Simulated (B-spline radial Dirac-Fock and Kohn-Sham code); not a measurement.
## Radiative decay of the 3d5/2 hole in No⁵⁺

System: nobelium as No⁵⁺, [Rn] 5f11.

Input of the calculation (task.json; shells as n, l, electrons):

```json
{"items": [{
  "Z": 102,
  "q": 5,
  "cfg": [[1, 0, 2], [2, 0, 2], [2, 1, 6], [3, 0, 2], [3, 1, 6], [3, 2, 10], [4, 0, 2], [4, 1, 6], [4, 2, 10], [4, 3, 14], [5, 0, 2], [5, 1, 6], [5, 2, 10], [5, 3, 11], [6, 0, 2], [6, 1, 6]],
  "A": 259,
  "rrms": 5.8989,
  "do": ["binding", "quiet", "decay"],
  "holes": ["K", "L1", "L2", "L3", "M1", "M2", "M3", "M4", "M5", "N1", "N2", "N3", "N4", "N5", "N6", "N7"]
}]}
```

Command: `python xray_run.py task.json out`

Level of theory: one-electron (LDA, Dirac) transition rates at Dirac-Fock energies; an atomic code on a B-spline grid.

| line | multipole | energy (eV) | width (meV) | share (%) |
| --- | --- | --- | --- | --- |
| Mζ1 | E1 | 3271.6 | 8.14 | 2.47 |
| Mα2 | E1 | – | 14.1 | 4.27 |
| Mα1 | E1 | – | 276 | 83.6 |
| M5-O3 | E1 | 4450.4 | 2.05 | 0.621 |
| M5-P3 | E1 | 4739.1 | 0.375 | 0.114 |
| M5-O6 | E1 | 4745.2 | 1.42 | 0.431 |
| M5-O7 | E1 | 4747.9 | 27.9 | 8.44 |

The listed lines hold 100.0 % of the radiative rate. A dash stands for an energy that rests on an unreliable hole state. The radiative width is 0.330 eV in the length form and 0.331 eV in the velocity form; the two differ because the transition energies are not eigenvalue differences of the potential that gave the orbitals.
